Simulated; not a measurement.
Trend from Ti4+ to Rf4+: ionisation energy by Delta-SCF between NIST ground configurations, and size. All-electron calculation, Dirac Kohn-Sham, LDA (Slater exchange, Perdew-Wang correlation), spin-unpolarised, spherical densities, point nucleus; open shells fill j = l - 1/2 first. Program: a radial shooting solver on a logarithmic mesh with Libxc functionals.

species,configuration,configuration of the ion,IE (eV),NIST (eV),kind,-e(HOMO) (eV),outermost,<r> outermost (bohr)
Ti4+,[Ar],[Ne] 3s2 3p5,99.500,99.30,exp.,89.163 (3p3/2),3p3/2,1.03
Zr4+,[Kr],[Ar] 3d10 4s2 4p5,80.427,80.35,semi-emp.,72.289 (4p3/2),4p3/2,1.32
Hf4+,[Xe] 4f14,[Xe] 4f13,69.140,68.37,semi-emp.,57.426 (4f7/2),5p3/2,1.33
Rf4+,[Rn] 5f14,[Rn] 5f13,64.025,64,theory,54.664 (5f7/2),6p3/2,1.49

Reference values: NIST Atomic Spectra Database (exp. = measured, semi-emp. = semi-empirical, theory = theoretical value adopted there). Spin polarisation and multiplet splitting are left out, so open shells lie too high by an amount that depends on their filling.

Beside tabulated values, note that spin-unpolarised runs miss the spin-polarisation part of the exchange energy of open shells.

Timing: 8 timed runs behind this needed 0.06 to 0.23 s of wall time each (median 0.14 s), on one thread (processor not recorded).
